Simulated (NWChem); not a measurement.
```csv
,SMILES,formula,geometry optimised at
A,C=C(F)B(N)F,C2H4BF2N,PBE-D3(BJ)/def2-SVP
B,[OH][Pb][Cl],"PbHOCl, singlet",PBE-D3(BJ)/def2-SVP
C,Cl[Si@@H]1CCO1,C2H5ClOSi,PBE-D3(BJ)/def2-SVP
D,[SH][Zr]([Cl])([Cl])[Cl],ZrHSCl3,PBE0/def2-SVP
```

Problem. Rank by dipole moment, lowest first, as NWChem gives it at PW6B95/def2-SVP; def2 core potentials past Kr. Flexible species stand in one conformer each, which need not be the lowest.

Solution. D (0.78 D), C (2.45 D), A (3.74 D), B (5.37 D)
